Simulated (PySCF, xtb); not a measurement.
C₂H₈FNSi₂, SMILES N[Si@H]1[SiH2]C[C@@H]1F.

GFN2-xTB (xtb) at its own geometry gives an orbital gap of 3.86 eV and a dipole moment of 3.09 D.

Geometry: r2SCAN-D4/def2-SVP. The structure was generated by enumeration; whether it is a known compound was not checked. One conformer was computed; it need not be the lowest.

Task: What does PBE/def2-TZVP run with PySCF give? (The exact figures need the calculation; the answer reports its results.)

Result: gap 4.58 eV (levels -5.63 and -1.06 eV), dipole 1.87 D.
